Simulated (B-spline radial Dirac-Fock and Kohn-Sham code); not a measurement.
# How the binding energies of Am⁷⁹⁺ add up

System: the Am⁷⁹⁺ ion, configuration [Ne] 3s2 3p4; nuclear rms radius 5.9048 fm (A = 243).

Model: Dirac-Fock ΔSCF + Breit + QED. Program: a B-spline atomic structure program. Electron correlation is not included. Energies are counted from the vacuum level. Not every subshell is listed.

All terms are in eV, carry their sign (relaxation lowers the binding energy) and add up to the binding energy; ⟨r⟩ is the mean radius of the orbital in the initial state.

| subshell | −ε (Koopmans) | relaxation | Breit | QED | binding energy | ⟨r⟩ (bohr) |
| --- | --- | --- | --- | --- | --- | --- |
| K (1s) | 133342.3 | -39.02 | -532.47 | -288.28 | 132482.5 | 0.013 |
| L1 (2s) | 31130.6 | -7.84 | -66.37 | -49.95 | 31006.4 | 0.053 |
| L2 (2p1/2) | 30347.0 | -10.96 | -108.15 | -5.16 | 30222.8 | 0.043 |
| M1 (3s) | 12372.2 | -0.90 | -16.42 | -13.43 | 12341.5 | 0.132 |
| M2,3 (3p) | 11259.9 | -0.94 | -17.59 | -2.34 | 11239.0 | 0.138 |

For the deepest level, K (1s), the Breit terms make up -0.402 % of the binding energy, QED -0.218 % and orbital relaxation -0.029 %.

Going to the tabulated ground configuration of the next ion removes an electron from M2,3 (3p), computed at 11239.0 eV. NIST lists 10830 ± 140 eV as the ionisation energy of this species (theoretical), -409.03 eV from the computed value. Where a p, d or f shell is open in either ion the computed value averages over both j values and all terms, while the table refers to the lowest levels; that difference holds spin-orbit splitting (largest in heavy or highly charged ions), term energies where several electrons share open shells, and correlation, and it can reach 10 % or more.
